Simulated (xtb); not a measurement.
C2H8FNSi, SMILES C[C@@H](N)[SiH2]F. All values are semi-empirical tight-binding results from xtb (GFN2-xTB unless named), good for trends rather than for accurate numbers. The structure is a stationary point at GFN2-xTB. The structure was generated by enumeration; whether it is a known compound was not checked. One conformer was computed; it need not be the lowest.

- orbital gap = 4.68 eV
- dipole moment = 1.79 D
- zero-point energy = 62.7 kcal/mol
- G − E(el) at 298.15 K (modified RRHO) = 43.1 kcal/mol
- static polarisability (D4 model) = 65.8 bohr³
- solvation energy, GFN2-xTB/ALPB(water) = -1.9 kcal/mol
- solvation energy, GFN2-xTB/ALPB(thf) = -4.2 kcal/mol
